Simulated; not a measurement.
**Which isomer of FH7NSiSn+ gives these data?**

These gas-phase data were calculated for one isomer of FH7NSiSn+ at PBE0-D3(BJ)/def2-SVP (harmonic, unscaled wavenumbers; equilibrium rotational constants with average atomic masses):

| Property | Result |
| --- | --- |
| rotational constants | 4.191, 1.78, 1.305 GHz |
| all wavenumbers above 1500 cm⁻¹ | 3588, 3553, 3439, 2325, 2294, 2000, 1981, 1634, 1617 |

Candidates:

(1) `[NH3+][SnH2][SiH2]F`, a singlet
(2) `F[SiH2][NH2+][SnH3]`, a singlet

Task: Which candidate do the data belong to?

Result: Candidate (1). 3 modes lie between 3250 and 3800 cm⁻¹, one for each N–H bond, while (2) has 2.

The same quantities for all candidates:

|  | rotational constants (GHz) | wavenumbers above 1500 cm⁻¹ | E above the lowest, PBE0-D3(BJ)/def2-SVP (kcal/mol) |
| --- | --- | --- | --- |
| (1) | 4.191, 1.78, 1.305 | 3588, 3553, 3439, 2325, 2294, 2000, 1981, 1634, 1617 | 0.0 |
| (2) | 6.957, 1.272, 1.121 | 3548, 3478, 2366, 2334, 2044, 2031, 2003, 1564 | 2.4 |

Harmonic stretches to hydrogen usually lie a few per cent above observed fundamentals. Each candidate is one conformer. Atoms past krypton carry core potentials. Programs: an electronic-structure code.

Cost: 4 timed runs behind this (inputs of 11 atoms) took 69 s to 2.7 min of wall time each, on 2 threads of Arm Neoverse V1. Launch command: `dft run input.yaml --threads 2 --pin off --max-ram 4350MiB --events-out events.jsonl --progress --plain --runs-dir runs`. The hosts were shared, and the program was a development build.
